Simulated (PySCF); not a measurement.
This script is equivalent to a calculation on Rn+ (radon, charge +1).

```python
from pyscf import gto, scf, dft, mp, cc
import basis_set_exchange as bse
txt = bse.get_basis("aug-cc-pVTZ-PP", elements=["Rn"], fmt="nwchem", header=False)
cut = txt.index("\nECP")
mol = gto.M(atom="Rn 0 0 0", charge=1, spin=1, symmetry="D2h",
            basis=gto.basis.parse(txt[:cut]),
            ecp={"Rn": gto.basis.parse_ecp(txt[cut:])})
mf = dft.UKS(mol, xc="B88,P86")
mf.irrep_nelec = {'Ag': (4, 4), 'B1g': (1, 1), 'B2g': (1, 1), 'B3g': (1, 1), 'B1u': (2, 2), 'B2u': (2, 2), 'B3u': (2, 1)}
mf.kernel()
```

Task: What total energy does it give?

Result: -288.431 hartree (calculated).

Task: Which occupied shell lies highest, and where?

Result: 6p β, at -15.737 eV.

Task: What is ⟨S²⟩, and what would a pure spin state give?

Result: 0.752, against 0.75.

Energies and moments cover only the electrons outside the core potential. Spin-orbit coupling, absent here, splits the open shell strongly.
